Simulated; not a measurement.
Reactions of `C=N[SiH2][TeH]`.

Calculated with an electronic-structure code (gas phase, PBE0-D4/def2-TZVP geometries, no zero-point term in ΔE). CCSD(T)/CBS is the MP2 limit (def2-TZVPP, def2-QZVPP) plus CCSD(T) − MP2 in def2-TZVPP, frozen cores. This one scheme is used for every species. Functionals use def2-TZVPP. B3LYP here is the variant with VWN-RPA as its local correlation; programs differ in this. Elements past krypton have def2 core potentials. For Ge, Te outer-core shells are correlated without core-valence functions, which leaves a few kJ/mol of doubt a bond. Scalar relativity is left out up to krypton. Each species was taken in one conformer, which may not be the lowest.

```json
{"reaction": "`C=N[SiH2][TeH]` + `C[NH][GeH3]` → `C=N[SiH2]NC` + `[GeH3][TeH]`", "PBE0-D4 (kcal/mol)": "-13.1", "B3LYP-D4 (kcal/mol)": "-14.0", "CCSD/CBS(def2) (kcal/mol)": "-13.5", "ωB97X-V (kcal/mol)": "-13.6", "CCSD(T)/CBS(def2) (kcal/mol)": "-12.8"}
{"reaction": "`C=N[SiH2][TeH]` + `C[SiH](N)Cl` → `C[SiH2][TeH]` + `C=N[SiH](N)Cl`", "PBE0-D4 (kcal/mol)": "0.7", "B3LYP-D4 (kcal/mol)": "0.7", "CCSD/CBS(def2) (kcal/mol)": "0.1", "ωB97X-V (kcal/mol)": "0.2", "CCSD(T)/CBS(def2) (kcal/mol)": "0.4"}
{"reaction": "`C=N[SiH2][TeH]` + H–F → `C=N[SiH2]F` + H₂Te", "PBE0-D4 (kcal/mol)": "-15.2", "B3LYP-D4 (kcal/mol)": "-19.2", "CCSD/CBS(def2) (kcal/mol)": "-18.4", "ωB97X-V (kcal/mol)": "-19.9", "CCSD(T)/CBS(def2) (kcal/mol)": "-17.0"}
{"reaction": "`C=N[SiH2][TeH]` + `O[SiH](F)[SiH3]` → `[SiH3][SiH2][TeH]` + `C=N[SiH](O)F`", "PBE0-D4 (kcal/mol)": "-6.0", "B3LYP-D4 (kcal/mol)": "-5.4", "CCSD/CBS(def2) (kcal/mol)": "-6.6", "ωB97X-V (kcal/mol)": "-6.0", "CCSD(T)/CBS(def2) (kcal/mol)": "-6.3"}
```

Largest T1 diagnostic: 0.013, for `C=N[SiH2]F`.

Wall times of runs on species here (2 to 10 atoms): CCSD(T)/def2-QZVPP single point (2 runs), 0.75 to 3 s each on 2 threads; PBE0-D4/def2-TZVP vibrational analysis (11 runs), 1.2 s to 5.1 min each on 2 to 4 threads, plus one NVIDIA H100 GPU for one of the runs. They ran on various AMD EPYC, Arm Neoverse and Intel Xeon processors (where recorded). Some hosts and some GPUs were shared with other jobs. The program was a development build.
